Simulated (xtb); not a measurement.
xtb input (GFN2-xTB):

```bash
xtb mol.xyz --gfn 2 --sp --chrg 1 --uhf 1
```
mol.xyz:
```
1

Be     0.00000000     0.00000000     0.00000000
```

From its output:

```
[ERROR] Program stopped due to fatal error
-3- Single point calculation terminated
-2- xtb_calculator_singlepoint: Electronic structure method terminated
-1- scf: Self consistent charge iterator did not converge
########################################################################
```

The run did not converge; its last values are not results.
